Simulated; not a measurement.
```yaml
crystal:
  periodic: [false, false, false]
  atoms:
    - {symbol: C, position_ang: [0.457787, 0.377727, -0.816875]}
    - {symbol: O, position_ang: [0.157787, 0.077727, -0.816875]}
    - {symbol: B, position_ang: [0.078685, -0.728819, 0.281587]}
    - {symbol: N, position_ang: [0.360577, -2.092201, 0.107295]}
    - {symbol: S, position_ang: [-0.368721, -0.167731, 1.976627]}
    - {symbol: H, position_ang: [0.602163, 1.987923, -0.144320]}
    - {symbol: H, position_ang: [0.053278, 1.828167, -1.822450]}
    - {symbol: H, position_ang: [-1.118652, 1.680640, -0.500554]}
    - {symbol: H, position_ang: [0.330048, -2.769146, 0.846087]}
    - {symbol: H, position_ang: [0.612208, -2.459986, -0.793102]}
    - {symbol: H, position_ang: [-0.551171, 1.128263, 1.692975]}
basis:
  gaussian: {orbitals: def2-SVPD}
hamiltonian: {xc: {name: HF}}
correlation: {method: mp2}
```

```sh
$ dft run in.yaml --threads 4 --pin off --events-out ev --progress --plain --max-ram 10444MiB
```

Output, abridged:

```
Functional definition: HF
1538 factors; integrals over basis functions are off by at most 9.6e-4 eV
mean field evaluation 1: about -15842.3435 eV, gradient 7.2e1 eV
mean field evaluation 2: about -15843.6507 eV, gradient 7.0e1 eV
mean field evaluation 4: about -15852.3848 eV, gradient 5.2e0 eV
mean field evaluation 8: about -15852.5416 eV, gradient 6.2e-1 eV
mean field evaluation 16: about -15852.5487 eV, gradient 2.3e-6 eV
mean field -15852.54868912 eV, -582.5704190818 hartree, gradient 2.3e-6 eV, S^2 0.000000; 1 other end points of the search recorded, 0 dependent functions left out; unrestricted orbitals would lower it
unrestricted determinant -15854.49560225 eV, -582.6419668197 hartree, S^2 1.0207
9 core orbitals not correlated: weight in the atoms' cores, before any rotation towards them, 0.997 or more for the frozen orbitals, at most 0.001 for the correlated occupied ones
reference -15852.54868912 eV, -582.5704190818 hartree; 15, 15 occupied and 134, 134 virtual orbitals, 1538 factors
second order -19.44512941 eV of doubles, -0.00000000 eV of singles
Total energy: -15871.99381853 eV, -583.2850144072 hartree
```

(1) Something in this input is off. What?

Answers

(1) One atom was put on top of another. Self-consistency was reached. The result belongs to that input, not to the molecule as meant.
